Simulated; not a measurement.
A set of 12 reactions (carbene extrusion), with CCSD(T)/CBS values in kJ/mol:

| reaction | ΔE |
| --- | --- |
| `C[SiH2][SiH](F)F` → `[CH2]` (triplet) + `F[SiH](F)[SiH3]` | 476.3 |
| `CNC([SiH3])S` → `[CH2]` (triplet) + `NC([SiH3])S` | 407.7 |
| `BC(=N)CF` → `[CH2]` (triplet) + `BC(=N)F` | 391.7 |
| `BOC[SiH2]C` → `BOC[SiH3]` + `[CH2]` (triplet) | 480.6 |
| `CO[SiH](N)F` → `[CH2]` (triplet) + `N[SiH](O)F` | 377.0 |
| `FC#C[CH2][GeH3]` → `[CH2]` (triplet) + `FC#[C][GeH3]` | 415.7 |
| `C=C([SiH3])CF` → `C=C[SiH3]` + `[CH]F` | 377.2 |
| `CBC[SiH2]O` → `[CH2]` (triplet) + `CB[SiH2]O` | 530.4 |
| `[CH3][Ga]([SH])[CH2]F` → `[CH2]` (triplet) + `[CH3][Ga]([F])[SH]` | 261.0 |
| `N[SiH2]C(F)[SiH3]` → `[CH]F` + `N[SiH2][SiH3]` | 376.6 |
| `CC1CO1` → `C1CO1` + `[CH2]` (triplet) | 454.9 |
| `[CH3][Ga]([SH])[CH2]F` → `[CH2]` (triplet) + `F[CH2][GaH][SH]` | 473.3 |

Computed with an electronic-structure code on PBE0-D4/def2-TZVP structures; ΔE is electronic, products minus reactants. CCSD(T)/CBS is the MP2 limit (def2-TZVPP, def2-QZVPP) plus CCSD(T) − MP2 in def2-TZVPP, frozen cores. This one scheme is used for every species. DFT in def2-TZVPP. B3LYP here is the variant with VWN-RPA as its local correlation; programs differ in this. Triplets are unrestricted, without spin–orbit coupling. For Ga, Ge outer-core shells are correlated without core-valence functions, which leaves a few kJ/mol of doubt a bond. Scalar relativity is left out up to krypton. Each species was taken in one conformer, which may not be the lowest.

**Question.** Give the mean, mean absolute and largest difference (level minus CCSD(T)/CBS, kJ/mol) for: r2SCAN-D4, B3LYP-D4, ωB97X-V, B2PLYP, r2SCAN, PBE0, B3LYP, HF/def2-TZVPP, MP2/def2-TZVPP, SCS-MP2/def2-TZVPP, CCSD/def2-TZVPP, CCSD(T)/def2-TZVPP, SCS-MP2/def2-QZVPP, HF/CBS(def2). (Best estimate.)

**Answer.** The program gave:
| level | mean | mean absolute | largest |
| --- | --- | --- | --- |
| r2SCAN-D4 | -15.5 | 22.5 | -30.8 |
| B3LYP-D4 | -5.5 | 5.6 | -11.7 |
| ωB97X-V | 9.4 | 9.4 | 17.4 |
| B2PLYP | -8.9 | 8.9 | -12.1 |
| r2SCAN | -17.4 | 23.6 | -32.4 |
| PBE0 | -4.3 | 8.7 | 19.4 |
| B3LYP | -16.2 | 16.2 | -22.4 |
| HF/def2-TZVPP | -131.9 | 131.9 | -154.2 |
| MP2/def2-TZVPP | 4.6 | 6.7 | 23.4 |
| SCS-MP2/def2-TZVPP | 1.5 | 2.8 | -4.9 |
| CCSD/def2-TZVPP | -20.9 | 20.9 | -25.4 |
| CCSD(T)/def2-TZVPP | -11.2 | 11.2 | -14.8 |
| SCS-MP2/def2-QZVPP | 8.9 | 8.9 | 12.7 |
| HF/CBS(def2) | -132.0 | 132.0 | -155.4 |

The largest T1 diagnostic in the set is 0.018, for `[CH]F` (customary mark 0.02).

CCSD(T)/CBS is a level of theory with its own doubt, and the functionals carry their triple-zeta basis error, so these figures describe this set and don't rank the functionals.

Wall-clock times of runs on species here (3 to 14 atoms): PBE0-D4/def2-TZVPP single point (25 runs), 0.5 to 7.5 s each; r2SCAN-D4/def2-TZVPP single point (25 runs), 0.91 to 12 s each; wB97X-V/def2-TZVPP single point (25 runs), 0.96 to 15 s each; MP2/def2-QZVPP single point (21 runs), 5.5 to 42 s each; PBE0-D4/def2-TZVP relaxation (25 runs), 2.4 s to 2.4 min each; PBE0-D4/def2-TZVP vibrational analysis (17 runs), 1.9 s to 3.7 min each. They ran on 2 to 4 threads of various AMD EPYC, Arm Neoverse and Intel Xeon processors (where recorded). Some hosts were shared, and the program was a development build.
